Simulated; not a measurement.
Reactions of H$_{4}$OSeSi, SMILES `O[SiH2][SeH]`.

Calculated with an electronic-structure code (gas phase, PBE0-D4/def2-TZVP geometries, no zero-point term in ΔE). CBS: MP2 limit from def2 TZ/QZ plus the TZ coupled-cluster correction, frozen cores. This one scheme is used for every species. DFT in def2-TZVPP. For Ga, Se outer-core shells are correlated without core-valence functions, which leaves a few kJ/mol of doubt a bond. Scalar relativity is left out up to krypton. One conformer a species, not always the lowest.

| reaction | r2SCAN-D4 (eV) | HF/CBS(def2) (eV) | PBE-D4 (eV) |
| --- | --- | --- | --- |
| `O[SiH2][SeH]` + H–F → `F[SiH2][SeH]` + H₂O | -0.44 | -0.50 | -0.41 |
| `O[SiH2][SeH]` + `CC(C)(C)C(=O)O` → `O=C(O)[SiH2][SeH]` + tert-butanol | 1.64 | 1.76 | 1.50 |
| `O[SiH2][SeH]` + `B1[SiH2]S1` → `[SeH][SiH]1BS1` + silanol | 0.05 | 0.06 | 0.04 |
| `O[SiH2][SeH]` + `OC(O)F` → `O[SiH2]OC(O)F` + H₂Se | -0.47 | -0.61 | -0.34 |
| `O[SiH2][SeH]` + `C=C(F)[SiH2]O` → `O[SiH2][SiH2][SeH]` + `C=C(O)F` | 1.26 | 1.57 | 1.07 |
| `O[SiH2][SeH]` + H₂Se → `[SeH][SiH2][SeH]` + H₂O | 0.31 | 0.49 | 0.20 |
| `O[SiH2][SeH]` + PH₃ → `P[SiH2][SeH]` + H₂O | 0.74 | 1.00 | 0.59 |
| `O[SiH2][SeH]` + `FB[SiH3]` → `FB([SiH3])[SeH]` + silanol | -0.16 | -0.02 | -0.16 |
| `O[SiH2][SeH]` + `[Cl][AlH][Cl]` → `[Cl][Al]([Cl])[SeH]` + silanol | -0.49 | -0.53 | -0.45 |
| `O[SiH2][SeH]` + `[CH3][Ga]1[CH2][S]1` → `O[SiH2][Ga]1[CH2][S]1` + `C[SeH]` | 0.89 | 0.95 | 0.80 |

(1) Give the CCSD(T)/CBS values in the same order. (Best estimate.)

Largest T1 diagnostic: 0.017, for `B1[SiH2]S1`.

Answers

(1) The program gave: -0.42, 1.70, 0.04, -0.46, 1.45, 0.26, 0.71, -0.12, -0.51, 0.95 eV.

Wall times of runs on species here (2 to 17 atoms): PBE-D4/def2-TZVPP single point (26 runs), 0.2 to 9 s each on 2 to 4 threads, plus one NVIDIA H100 GPU for one of the runs; CCSD(T)/def2-TZVPP single point (26 runs), 0.25 s to 17 min each on 2 to 4 threads, plus one NVIDIA H100 GPU for one of the runs. They ran on various AMD EPYC, Arm Neoverse and Intel Xeon processors (where recorded). Some hosts and some GPUs were shared with other jobs. The program was a development build.
